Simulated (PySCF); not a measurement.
Computed with PySCF with TPSSh-D3(BJ)/def2-TZVP // r2SCAN-D4/def2-SVP. Gas-phase values, no solvent. One relaxed conformer stands for a flexible species; it need not be the lowest. 

Reference species: [Ag(CO)(OH)] (neutral, multiplicity 1).

```json
{
 "coordination_number": "2",
 "HOMO–LUMO gap": "3.57 eV"
}
```

Changed species: [Ag(NH3)(F)] (L = NH3, X = F; the reference has L = CO, X = OH).

Q: What does the change do to the coordination number and HOMO–LUMO gap?

A: the coordination number is nearly the same; the HOMO–LUMO gap increases by 1.20 eV, to 4.77 eV.
